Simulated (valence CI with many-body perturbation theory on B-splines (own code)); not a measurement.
The numbers below are computed, except where a source is named.
Hyperfine factors and g values of Mt LXIX

Method: configuration interaction combined with many-body perturbation theory (CI+MBPT): five valence electrons over a frozen Dirac-Fock core [Kr], a basis of 7 s, 7 p, 8 d, 6 f, 4 g, 1 h functions for each j, with the one-electron correlation potential Σ1 (screened to all orders), the two-electron term Σ2, the three-electron term Σ3, Breit, model QED; selected single and double excitations, second order for the rest (own B-spline code, finite nucleus).

No measured spectrum was set against this ion. As an estimate, large intervals hold to a few tenths of a per cent, small ones and those within an open d or f shell to about a per cent. The list stops below the first excitations out of the core. Only levels of the ground parity were solved; by the run's estimate the other parity begins above the list, which can be wrong where configurations are misplaced.

A/g_I is the dipole constant over the nuclear g factor μ/I (μ in nuclear magnetons, uniformly magnetised nucleus), B/Q the quadrupole constant per barn. Both hold the static response of the core; the bare values leave it out. Large factors of s and p1/2 electrons are usually good to 5 to 10 %; those of open d and f shells near neutrality can be off by tens of per cent, and small factors of p3/2, d and f electrons come from cancelling terms and can be off by a factor of two or in sign, in half-filled shells by more. B is blank for J = 1/2, where it vanishes, and for nearly pure S terms. Energies count from the lowest level.

Levels are named by their leading jj configuration (3d3/2^4 stands for four electrons in 3d with j = 3/2), which in mixed levels can hold well under half, so a name can repeat and another be missing. Letters in brackets count levels of one name in rising energy.

| Level | E (eV) | g | A/g_I (MHz) | A/g_I bare | B/Q (MHz/b) | B/Q bare |
| --- | --- | --- | --- | --- | --- | --- |
| (4d3/2^4 4d5/2) J=5/2 | 0.00 | 1.213 | 44100 | 47100 | 103000 | 98300 |
| (4d3/2^3 4d5/2^2) J=5/2 [a] | 127.65 | 1.309 | 21500 | 25400 | 29200 | 27400 |
| (4d3/2^3 4d5/2^2) J=7/2 [a] | 135.04 | 1.168 | 49600 | 52000 | 122000 | 117000 |
| (4d3/2^3 4d5/2^2) J=3/2 [a] | 136.40 | 1.098 | 70300 | 72300 | 92400 | 89000 |
| (4d3/2^3 4d5/2^2) J=11/2 | 136.42 | 1.085 | 69500 | 71200 | -24900 | -25600 |
| (4d3/2^3 4d5/2^2) J=9/2 | 140.08 | 1.123 | 60600 | 62600 | 117000 | 112000 |
| (4d3/2^3 4d5/2^2) J=5/2 [b] | 142.86 | 1.115 | 62900 | 64900 | -12700 | -12000 |
| (4d3/2^3 4d5/2^2) J=7/2 [b] | 145.39 | 1.049 | 77900 | 79300 | -138000 | -133000 |
| (4d3/2^3 4d5/2^2) J=1/2 | 146.46 | 1.672 | -48600 | -40800 |  |  |
| (4d3/2^3 4d5/2^2) J=3/2 [b] | 158.62 | 0.812 | 127000 | 126000 | -134000 | -129000 |

Time and hardware: the run behind this needed 3.1 min (wall time) on one thread of Intel Xeon Platinum 8259CL (Skylake/Cascade Lake). The host was shared, so the time is rough.
